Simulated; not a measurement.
Reactions of C$_{3}$H$_{10}$O$_{3}$Si$_{2}$, SMILES `C=C[SiH](O)O[SiH](C)O`.

Computed with an electronic-structure code on PBE0-D4/def2-TZVP structures; ΔE is electronic, products minus reactants. CBS: MP2 limit from def2 TZ/QZ plus the TZ coupled-cluster correction, frozen cores. This one scheme is used for every species. DFT in def2-TZVPP. B3LYP here is the variant with VWN-RPA as its local correlation; programs differ in this. def2 core potentials past Kr. For Ge, In, Sn outer-core shells are correlated without core-valence functions, which leaves a few kJ/mol of doubt a bond. Scalar relativity is left out up to krypton. One conformer a species, not always the lowest.

```csv
reaction,B3LYP-D4 (kcal/mol),ωB97X-V (kcal/mol),HF/CBS(def2) (kcal/mol),CCSD/CBS(def2) (kcal/mol)
`C=C[Si@@H](O)O[Si@@H](C)O` + `[SnH4]` → `C[SiH](O)[SnH3]` + `C=C[SiH](O)O`,29.0,29.3,34.3,28.1
`C=C[Si@@H](O)O[Si@@H](C)O` + H₂ → `C[SiH2]O` + `C=C[SiH](O)O`,29.0,27.8,25.7,27.7
`C=C[Si@@H](O)O[Si@@H](C)O` + `C=CCN[SiH3]` → `C=CCN([SiH3])C=C` + `C[SiH](O)O[SiH2]O`,7.9,8.2,11.4,9.7
`C=C[Si@@H](O)O[Si@@H](C)O` + CH₃OH → `CO[SiH](C)O` + `C=C[SiH](O)O`,5.2,4.6,4.9,4.8
`C=C[Si@@H](O)O[Si@@H](C)O` + `O[SiH](F)[O][GeH3]` → `CO[SiH](F)[O][GeH3]` + `C=C[SiH](O)O[SiH2]O`,24.5,24.8,22.0,26.1
`C=C[Si@@H](O)O[Si@@H](C)O` + `[OH][InH2]` → `C=C[O][InH2]` + `C[SiH](O)O[SiH2]O`,12.5,12.8,11.4,14.8
`C=C[Si@@H](O)O[Si@@H](C)O` + `CB(S)O[SiH3]` → `CCB(S)O[SiH3]` + `C=C[SiH](O)O[SiH2]O`,15.0,14.4,13.4,14.4
`C=C[Si@@H](O)O[Si@@H](C)O` + `C[Si](O)(O)O` → `C[SiH](O)O[Si](C)(O)O` + `C=C[SiH](O)O`,0.6,0.7,-0.1,0.4
```

Give the CCSD(T)/CBS values in the same order. (Best estimate.)

The program gave: 27.6, 28.5, 9.0, 4.8, 26.4, 14.7, 14.5, 0.5 kcal/mol.

Largest T1 diagnostic: 0.017, for `[OH][InH2]`.

Wall-clock times of runs on species here (2 to 18 atoms): PBE0-D4/def2-TZVPP single point (20 runs), 0.05 to 13 s each on 2 to 4 threads, plus one NVIDIA H100 GPU for 8 of the runs; PBE0-D4/def2-TZVP vibrational analysis (12 runs), 0.15 s to 4.2 min each on 2 to 4 threads, plus one NVIDIA H100 GPU for 2 of the runs. They ran on various AMD EPYC, Arm Neoverse and Intel Xeon processors (where recorded). Some hosts and some GPUs were shared, so the times are rough. The program was a development build.
